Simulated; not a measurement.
```yaml
crystal:
  periodic: [false, false, false]
  atoms:
    - {symbol: C, position_ang: [-0.155061, -0.789049, -1.546068]}
    - {symbol: O, position_ang: [-0.265784, -1.308353, -0.243011]}
    - {symbol: Ga, position_ang: [-0.063390, -0.289171, 1.188141]}
    - {symbol: N, position_ang: [0.209383, 1.492144, 1.201561]}
    - {symbol: F, position_ang: [-0.254518, -1.116887, 2.712339]}
    - {symbol: H, position_ang: [-0.758058, 0.115899, -1.696881]}
    - {symbol: H, position_ang: [0.884236, -0.554515, -1.809078]}
    - {symbol: H, position_ang: [-0.513518, -1.546839, -2.248163]}
    - {symbol: H, position_ang: [0.540352, 1.983202, 0.388879]}
    - {symbol: H, position_ang: [0.459359, 1.962368, 2.055183]}
basis:
  gaussian: {orbitals: cc-pVDZ, final_grid: {core_spheres: 1, valence_spheres: 1, degree: 5}}
total_charge: 1
magnetization: {spin_polarized: true, initial_magnetization: 1}
hamiltonian: {xc: {name: r2SCAN}}
scf: {lower_state_search: off}
output: {forces: true}
```

```sh
$ dft run in.yaml --threads 4 --pin off --events-out ev --progress --plain --max-ram 10444MiB
```

It prints (some lines left out):

```
Functional definition: r2SCAN
1317 factors; their error is unknown
mean field evaluation 1: about -59718.6900 eV, gradient 7.0e1 eV
mean field evaluation 2: about -59587.7455 eV, gradient 1.7e2 eV
mean field evaluation 4: about -59730.3511 eV, gradient 4.0e1 eV
mean field evaluation 8: about -59738.0693 eV, gradient 6.9e0 eV
mean field evaluation 16: about -59698.7686 eV, gradient 1.3e1 eV
mean field -59699.83210532 eV, -2193.9283638709 hartree, gradient 3.0e-6 eV, S^2 0.793751; 0 other end points of the search recorded, 0 dependent functions left out
reference -59699.83214633 eV, -2193.9283653780 hartree; 33, 32 occupied and 75, 76 virtual orbitals, 1317 factors
Total energy: -59699.83214633 eV, -2193.9283653780 hartree
Atom 0 at    -0.155061    -0.789049    -1.546068 Å, force    -1.350457     1.314825    -4.222642 eV/Å
Atom 1 at    -0.265784    -1.308353    -0.243011 Å, force     0.202448    -1.355560    -6.757323 eV/Å
Atom 2 at    -0.063390    -0.289171     1.188141 Å, force     0.619846     2.148137     2.842525 eV/Å
Atom 3 at     0.209383     1.492144     1.201561 Å, force     4.686038     9.013305     0.045726 eV/Å
Atom 4 at    -0.254518    -1.116887     2.712339 Å, force    -0.397840    -0.803278     2.947494 eV/Å
Atom 5 at    -0.758058     0.115899    -1.696881 Å, force     3.292691    -4.882492     1.085575 eV/Å
Atom 6 at     0.884236    -0.554515    -1.809078 Å, force    -4.427518    -1.064922     1.169972 eV/Å
Atom 7 at    -0.513518    -1.546839    -2.248163 Å, force     1.805500     3.294198     3.027697 eV/Å
Atom 8 at     0.540352     1.983202     0.388879 Å, force    -2.422777    -3.733813     6.151957 eV/Å
Atom 9 at     0.459359     1.962368     2.055183 Å, force    -2.007930    -3.930401    -6.290981 eV/Å
Dipole moment:     0.230425     0.868935    -0.986480 e Å
Checks for a lower state left out: stability, starts, cluster_reference, orbital_swaps, neighbouring_geometries, increment
```

In this input the integration grid is far too coarse. The calculation finished and met its thresholds. The result belongs to that input, not to the molecule as meant.
